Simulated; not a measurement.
Values are calculated unless marked as measured or tabulated.
Xe, configuration [Xe] (the NIST ground configuration). Level of theory: scalar-relativistic Kohn-Sham, LDA (Slater exchange, Perdew-Wang correlation), spin-polarised, spherical densities, finite nucleus; Fermi nuclear charge, rms radius 4.7859 fm (a radial shooting solver on a logarithmic mesh with Libxc functionals).

Radial electron density D(r) = 4 pi r^2 rho(r):

| r (bohr) | D(r) (e/bohr) |
|---|---|
| 0.002862 | 11.82 |
| 0.003359 | 15.03 |
| 0.003941 | 18.93 |
| 0.004662 | 23.85 |
| 0.005471 | 29.32 |
| 0.006421 | 35.52 |
| 0.007535 | 42.28 |
| 0.008842 | 49.31 |
| 0.01038 | 56.18 |
| 0.01227 | 62.58 |
| 0.0144 | 67.23 |
| 0.0169 | 69.87 |
| 0.01984 | 70.18 |
| 0.02328 | 68.32 |
| 0.02732 | 65.16 |
| 0.03206 | 62.24 |
| 0.03792 | 61.51 |
| 0.0445 | 64.64 |
| 0.05222 | 71.72 |
| 0.06129 | 80.95 |
| 0.07192 | 88.75 |
| 0.0844 | 91.23 |
| 0.09984 | 86.17 |
| 0.1172 | 76.38 |
| 0.1375 | 67.61 |
| 0.1613 | 65.43 |
| 0.1893 | 70.38 |
| 0.2222 | 76.39 |
| 0.2628 | 74.56 |
| 0.3084 | 61.60 |
| 0.362 | 43.32 |
| 0.4248 | 29.57 |
| 0.4985 | 25.62 |
| 0.585 | 28.19 |
| 0.692 | 29.74 |
| 0.812 | 25.94 |
| 0.9529 | 18.74 |
| 1.118 | 12.06 |
| 1.312 | 8.042 |
| 1.54 | 6.274 |
| 1.807 | 5.355 |
| 2.138 | 4.283 |
| 2.509 | 3.033 |
| 2.944 | 1.843 |
| 3.455 | 0.9510 |
| 4.054 | 0.4123 |
| 4.758 | 0.1474 |
| 5.628 | 0.03959 |
| 6.605 | 0.008765 |
| 7.751 | 0.001457 |
| 9.096 | 0.0001747 |

D(r) has 4 maxima, at r = 0.0188, 0.0824, 0.237, 0.670 bohr, and minima at 0.0361, 0.155, 0.494 bohr, inside which lie 1.97, 11.15, 29.01 electrons.

Cost: the calculation behind this needed 3.2 s of wall time on one thread (processor not recorded).
